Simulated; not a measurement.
Reactions of H7NSi2 (`[SiH3]N[SiH3]`).

Gas-phase electronic energies from the program, PBE0-D4/def2-TZVP geometries. CCSD(T)/CBS is the MP2 limit (def2-TZVPP, def2-QZVPP) plus CCSD(T) − MP2 in def2-TZVPP, frozen cores. This one scheme is used for every species. Double bonds are as drawn, so ΔE can hold a change between cis and trans. Functionals use def2-TZVPP. B3LYP here is the variant with VWN-RPA as its local correlation; programs differ in this. No spin–orbit coupling; open shells (•) take unrestricted orbitals. def2 core potentials past Kr. For Br, Ga, Ge, Te outer-core shells are correlated without core-valence functions, which leaves a few kJ/mol of doubt a bond. Scalar relativity is left out up to krypton. Each species was taken in one conformer, which may not be the lowest.

```json
{"reaction": "`[SiH3]N[SiH3]` + `O[SiH](O)Br` → `O[SiH](Br)O[SiH3]` + `N[SiH3]`", "PBE0-D4 (eV)": "-0.46", "CCSD/CBS(def2) (eV)": "-0.53", "B3LYP-D4 (eV)": "-0.53"}
{"reaction": "`[SiH3]N[SiH3]` + `[SiH3]`• → `[SiH3][N][SiH3]`• + SiH₄", "PBE0-D4 (eV)": "0.90", "CCSD/CBS(def2) (eV)": "0.89", "B3LYP-D4 (eV)": "0.76"}
{"reaction": "`[SiH3]N[SiH3]` + `[OH]`• → `[SiH2]N[SiH3]`• + H₂O", "PBE0-D4 (eV)": "-1.31", "CCSD/CBS(def2) (eV)": "-1.22", "B3LYP-D4 (eV)": "-1.24"}
{"reaction": "`[SiH3]N[SiH3]` + `[CH3][AlH][TeH]` → `[CH3][AlH][Te][SiH3]` + `N[SiH3]`", "PBE0-D4 (eV)": "-0.18", "CCSD/CBS(def2) (eV)": "-0.08", "B3LYP-D4 (eV)": "-0.07"}
{"reaction": "`[SiH3]N[SiH3]` + `O[SiH2]/C=[CH]\\[GeH2][OH]` → `O[SiH2]/C=C/[SiH3]` + `[OH][GeH2][NH][SiH3]`", "PBE0-D4 (eV)": "0.17", "CCSD/CBS(def2) (eV)": "0.19", "B3LYP-D4 (eV)": "0.19"}
{"reaction": "`[SiH3]N[SiH3]` + `[NH2][GaH][OH]` → `[NH2][GaH][O][SiH3]` + `N[SiH3]`", "PBE0-D4 (eV)": "-0.50", "CCSD/CBS(def2) (eV)": "-0.53", "B3LYP-D4 (eV)": "-0.55"}
{"reaction": "`[SiH3]N[SiH3]` + `[OH]`• → `[SiH3][N][SiH3]`• + H₂O", "PBE0-D4 (eV)": "-0.36", "CCSD/CBS(def2) (eV)": "-0.32", "B3LYP-D4 (eV)": "-0.40"}
{"reaction": "`[SiH3]N[SiH3]` + `C=C(S)Cl` → `C=C(Cl)S[SiH3]` + `N[SiH3]`", "PBE0-D4 (eV)": "-0.07", "CCSD/CBS(def2) (eV)": "0.02", "B3LYP-D4 (eV)": "0.00"}
{"reaction": "`[SiH3]N[SiH3]` + `BOB(F)S` → `FB(S)O[SiH3]` + `BN[SiH3]`", "PBE0-D4 (eV)": "-0.60", "CCSD/CBS(def2) (eV)": "-0.61", "B3LYP-D4 (eV)": "-0.62"}
{"reaction": "`[SiH3]N[SiH3]` + `FC(F)[SiH3]` → `FC(F)[SiH2][SiH3]` + `N[SiH3]`", "PBE0-D4 (eV)": "0.38", "CCSD/CBS(def2) (eV)": "0.55", "B3LYP-D4 (eV)": "0.51"}
```

(1) Give the CCSD(T)/CBS values in the same order. (Best estimate.)

Largest T1 diagnostic: 0.018, for `[SiH3][N][SiH3]`•.

Results:

(1) Computed: -0.52, 0.93, -1.29, -0.10, 0.19, -0.52, -0.34, -0.01, -0.61, 0.53 eV.

Wall times of runs on species here (2 to 14 atoms): PBE0-D4/def2-TZVPP single point (24 runs), 0.2 to 5.5 s each on 2 to 4 threads, plus one NVIDIA H100 GPU for one of the runs; CCSD(T)/def2-QZVPP single point (6 runs), 1.4 to 49 s each on 2 to 4 threads, plus one NVIDIA H100 GPU for one of the runs; PBE0-D4/def2-TZVP relaxation (24 runs), 0.8 s to 4.5 min each on 2 to 4 threads, plus one NVIDIA H100 GPU for one of the runs; CCSD(T)/def2-TZVPP single point (24 runs), 0.3 s to 4.3 min each on 2 to 4 threads, plus one NVIDIA H100 GPU for 2 of the runs. They ran on various AMD EPYC and Arm Neoverse processors (where recorded). Some hosts and some GPUs were shared, and the program was a development build.
